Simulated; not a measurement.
## SSi28H36 (central Si replaced) (charge 0, multiplicity 1)

Method: the program with CAM-B3LYP-D3(BJ)/def2-SVP // PBE-D3(BJ)/def2-SVP.

The HOMO is -7.55 eV. The dipole moment comes out as 1.64 D and the LUMO comes out as -0.86 eV. The HOMO–LUMO gap is 6.69 eV, the total energy is -8523.4725 Ha and the cost comes out as around 13 core-minutes (rough).

Bonded distances (Å): S1–Si4 2.184, S1–Si5 2.185, Si2–Si3 2.450, Si2–Si6 2.362, Si2–Si8 2.365, Si2–Si11 2.394, Si3–Si7 2.365, Si3–Si9 2.362, Si3–Si12 2.393, Si4–Si10 2.412, Si4–Si14 2.343, Si4–Si15 2.343, Si5–Si13 2.413, Si5–Si16 2.343, Si5–Si17 2.342, Si6–Si18 2.351, Si6–Si20 2.367, Si6–H30 1.509, Si7–Si18 2.351, Si7–Si21 2.365, Si7–H31 1.510, Si8–Si19 2.350, Si8–Si22 2.363, Si8–H32 1.509, Si9–Si19 2.351, Si9–Si23 2.366, Si9–H33 1.509, Si10–Si20 2.371, Si10–Si21 2.393, Si10–H34 1.517, Si11–Si24 2.372, Si11–Si25 2.383, Si11–H35 1.523, Si12–Si26 2.384, Si12–Si27 2.372, Si12–H36 1.523, Si13–Si22 2.393, Si13–Si23 2.371, Si13–H37 1.517, Si14–Si24 2.358, Si14–Si28 2.363, Si14–H38 1.510, Si15–Si26 2.350, Si15–Si29 2.360, Si15–H39 1.510, Si16–Si25 2.348, Si16–Si28 2.360, Si16–H40 1.509, Si17–Si27 2.357, Si17–Si29 2.363, Si17–H41 1.510, Si18–H42 1.508, Si18–H43 1.507, Si19–H44 1.507, Si19–H45 1.508, Si20–H46 1.512, Si20–H47 1.503, Si21–H48 1.512, Si21–H49 1.503, Si22–H50 1.511, Si22–H51 1.503, Si23–H52 1.512, Si23–H53 1.503, Si24–H54 1.502, Si24–H55 1.511, Si25–H56 1.503, Si25–H57 1.510, Si26–H58 1.503, Si26–H59 1.511, Si27–H60 1.502, Si27–H61 1.511, Si28–H62 1.510, Si28–H63 1.507, Si29–H64 1.507, Si29–H65 1.510. Bond angles (°): Si4–S1–Si5 128.4, Si3–Si2–Si6 105.6, Si3–Si2–Si8 100.7, Si3–Si2–Si11 138.8, Si6–Si2–Si8 110.0, Si6–Si2–Si11 99.7, Si8–Si2–Si11 100.5, Si2–Si3–Si7 100.7, Si2–Si3–Si9 105.6, Si2–Si3–Si12 138.3, Si7–Si3–Si9 110.3, Si7–Si3–Si12 100.4, Si9–Si3–Si12 100.1, S1–Si4–Si10 103.4, S1–Si4–Si14 100.1, S1–Si4–Si15 101.6, Si10–Si4–Si14 112.7, Si10–Si4–Si15 111.4, Si14–Si4–Si15 124.0, S1–Si5–Si13 104.2, S1–Si5–Si16 102.1, S1–Si5–Si17 100.5, Si13–Si5–Si16 111.2, Si13–Si5–Si17 112.5, Si16–Si5–Si17 123.1, Si2–Si6–Si18 102.2, Si2–Si6–Si20 111.9, Si2–Si6–H30 110.4, Si18–Si6–Si20 106.3, Si18–Si6–H30 114.7, Si20–Si6–H30 110.9, Si3–Si7–Si18 109.0, Si3–Si7–Si21 100.6, Si3–Si7–H31 113.5, Si18–Si7–Si21 108.1, Si18–Si7–H31 115.6, Si21–Si7–H31 108.9, Si2–Si8–Si19 109.1, Si2–Si8–Si22 99.8, Si2–Si8–H32 113.7, Si19–Si8–Si22 108.2, Si19–Si8–H32 115.6, Si22–Si8–H32 109.2, Si3–Si9–Si19 102.3, Si3–Si9–Si23 111.1, Si3–Si9–H33 110.7, Si19–Si9–Si23 106.5, Si19–Si9–H33 114.7, Si23–Si9–H33 111.1, Si4–Si10–Si20 118.7, Si4–Si10–Si21 130.4, Si4–Si10–H34 100.2, Si20–Si10–Si21 94.7, Si20–Si10–H34 105.8, Si21–Si10–H34 104.7, Si2–Si11–Si24 118.8, Si2–Si11–Si25 133.5, Si2–Si11–H35 100.1, Si24–Si11–Si25 95.0, Si24–Si11–H35 102.6, Si25–Si11–H35 102.5, Si3–Si12–Si26 133.4, Si3–Si12–Si27 119.0, Si3–Si12–H36 100.2, Si26–Si12–Si27 94.9, Si26–Si12–H36 102.4, Si27–Si12–H36 102.6, Si5–Si13–Si22 130.7, Si5–Si13–Si23 119.0, Si5–Si13–H37 99.7, Si22–Si13–Si23 94.7, Si22–Si13–H37 104.7, Si23–Si13–H37 105.6, Si4–Si14–Si24 107.4, Si4–Si14–Si28 105.4, Si4–Si14–H38 113.5, Si24–Si14–Si28 107.6, Si24–Si14–H38 112.1, Si28–Si14–H38 110.3, Si4–Si15–Si26 97.6, Si4–Si15–Si29 112.5, Si4–Si15–H39 113.6, Si26–Si15–Si29 109.5, Si26–Si15–H39 111.0, Si29–Si15–H39 111.8, Si5–Si16–Si25 97.3, Si5–Si16–Si28 112.3, Si5–Si16–H40 113.3, Si25–Si16–Si28 109.9, Si25–Si16–H40 111.3, Si28–Si16–H40 111.8, Si5–Si17–Si27 107.3, Si5–Si17–Si29 105.5, Si5–Si17–H41 113.3, Si27–Si17–Si29 107.8, Si27–Si17–H41 112.3, Si29–Si17–H41 110.4, Si6–Si18–Si7 98.3, Si6–Si18–H42 113.5, Si6–Si18–H43 111.4, Si7–Si18–H42 112.0, Si7–Si18–H43 111.9, H42–Si18–H43 109.4, Si8–Si19–Si9 98.5, Si8–Si19–H44 111.8, Si8–Si19–H45 112.1, Si9–Si19–H44 111.2, Si9–Si19–H45 113.5, H44–Si19–H45 109.4, Si6–Si20–Si10 110.8, Si6–Si20–H46 107.2, Si6–Si20–H47 113.5, Si10–Si20–H46 103.0, Si10–Si20–H47 114.7, H46–Si20–H47 106.9, Si7–Si21–Si10 113.4, Si7–Si21–H48 110.5, Si7–Si21–H49 108.9, Si10–Si21–H48 101.3, Si10–Si21–H49 115.2, H48–Si21–H49 107.1, Si8–Si22–Si13 112.9, Si8–Si22–H50 110.9, Si8–Si22–H51 109.0, Si13–Si22–H50 101.5, Si13–Si22–H51 115.1, H50–Si22–H51 107.1, Si9–Si23–Si13 110.6, Si9–Si23–H52 107.4, Si9–Si23–H53 113.5, Si13–Si23–H52 103.0, Si13–Si23–H53 114.6, H52–Si23–H53 106.9, Si11–Si24–Si14 113.4, Si11–Si24–H54 114.1, Si11–Si24–H55 104.9, Si14–Si24–H54 110.8, Si14–Si24–H55 106.2, H54–Si24–H55 106.8, Si11–Si25–Si16 111.5, Si11–Si25–H56 116.8, Si11–Si25–H57 103.2, Si16–Si25–H56 107.2, Si16–Si25–H57 110.5, H56–Si25–H57 107.5, Si12–Si26–Si15 112.0, Si12–Si26–H58 116.9, Si12–Si26–H59 103.0, Si15–Si26–H58 107.3, Si15–Si26–H59 110.0, H58–Si26–H59 107.4, Si12–Si27–Si17 112.9, Si12–Si27–H60 114.2, Si12–Si27–H61 105.0, Si17–Si27–H60 110.8, Si17–Si27–H61 106.5, H60–Si27–H61 106.9, Si14–Si28–Si16 110.7, Si14–Si28–H62 108.4, Si14–Si28–H63 111.0, Si16–Si28–H62 106.7, Si16–Si28–H63 111.9, H62–Si28–H63 108.0, Si15–Si29–Si17 110.8, Si15–Si29–H64 112.0, Si15–Si29–H65 106.5, Si17–Si29–H64 110.9, Si17–Si29–H65 108.4, H64–Si29–H65 108.0.
Charge 0, spin multiplicity 1.
